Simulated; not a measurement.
Values are calculated unless marked as measured or tabulated.
Lv, 116 electrons, occupied as [Rn] 5f14 6d10 7s2 7p4 (a chosen configuration; the ground configuration is not known). Level of theory: Dirac Kohn-Sham, LDA (Slater exchange, Perdew-Wang correlation), spin-unpolarised, spherical densities, finite nucleus; open shells are shared between the two j in proportion to 2j + 1; Fermi nuclear charge, rms radius 6.12 fm (a radial shooting solver on a logarithmic mesh with Libxc functionals).

X-ray form factor f0, the Fourier transform of the density (f0(0) = 116):

sin(theta)/lambda (1/angstrom),f0 (electrons)
0.05,114.295
0.1,110.045
0.15,104.717
0.2,99.183
0.25,93.792
0.3,88.684
0.4,79.517
0.5,71.731
0.6,65.120
0.8,54.581
1,46.704
1.25,39.521
1.5,34.265
2,26.490

The calculation behind this took 0.25 s of wall time on one thread (processor not recorded).
